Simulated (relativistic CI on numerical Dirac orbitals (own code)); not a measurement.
**Inner-shell lines of W LXIII**

Computed by Dirac-Coulomb-Breit CI, orbitals from a KLI potential per configuration, model QED, valence Slater integrals scaled by 0.9 (own radial code, finite nucleus).

Configurations in the expansion (outside the closed core 2s2 2p6): 1s²3s², 1s3s²3p, 1s3s²4p, 1s3s3p4p, 1s²3s3p, 1s3s3p². Levels of other configurations are missing.

The table holds the strongest lines. The upper levels have an inner-shell vacancy. Auger decay, open to those above the ionisation limit, is not computed, and radiative decays to configurations outside the model are missing too. Absolute energies can be off by a few tenths of a per cent, and at this charge the scaling can make term splittings too narrow, so close lines can change order. LS names give the leading component, which can be well under half, for lower levels too. Brackets number the levels in order of energy.

```csv
E (eV),Upper,Lower,A (s⁻¹),gA (s⁻¹)
67918.6,1s3s3p² ⁵P1 [8],1s²3s3p ³P°1 [3],2.26e+15,6.79e+15
67919.2,1s3s3p² ⁵P2 [12],1s²3s3p ³P°2 [4],1.25e+15,6.26e+15
67933.4,1s3s3p² ³D3 [13],1s²3s3p ³P°2 [4],2.36e+15,1.65e+16
67933.8,1s3s²3p ³P°1 [6],1s²3s² ¹S0 [1],2.51e+15,7.54e+15
67937.4,1s3s3p² ¹P1 [17],1s²3s3p ¹P°1 [5],2.41e+15,7.23e+15
67940.0,1s3s3p² ³P1 [14],1s²3s3p ³P°2 [4],2.24e+15,6.71e+15
67948.4,1s3s3p² ¹D2 [18],1s²3s3p ¹P°1 [5],1.64e+15,8.21e+15
68309.2,1s3s3p² ³P1 [14],1s²3s3p ³P°0 [2],3.89e+15,1.17e+16
68309.7,1s3s3p² ⁵P3 [20],1s²3s3p ³P°2 [4],1.49e+15,1.04e+16
68313.1,1s3s3p² ³D2 [15],1s²3s3p ³P°1 [3],4.50e+15,2.25e+16
68327.5,1s3s3p² ¹P1 [17],1s²3s3p ³P°1 [3],2.95e+15,8.85e+15
68329.3,1s3s²3p ¹P°1 [11],1s²3s² ¹S0 [1],5.21e+15,1.56e+16
68332.0,1s3s3p² ¹P1 [23],1s²3s3p ¹P°1 [5],6.77e+15,2.03e+16
68336.5,1s3s3p² ³P2 [24],1s²3s3p ¹P°1 [5],1.32e+15,6.59e+15
68336.9,1s3s3p² ³P2 [21],1s²3s3p ³P°2 [4],6.90e+15,3.45e+16
68353.3,1s3s3p² ³S1 [22],1s²3s3p ³P°2 [4],3.29e+15,9.87e+15
71111.0,1s3s3p4p ³D3 [44],1s²3s3p ³P°2 [4],9.32e+14,6.53e+15
71268.7,1s3s3p4p ⁵P3 [54],1s²3s3p ³P°2 [4],1.01e+15,7.08e+15
71273.6,1s3s3p4p ³P1 [55],1s²3s3p ³P°2 [4],1.98e+15,5.94e+15
71283.6,1s3s²4p ¹P°1 [34],1s²3s² ¹S0 [1],2.06e+15,6.18e+15
```

Timing: the run behind this took 0.38 s of wall time on one thread (processor not recorded).
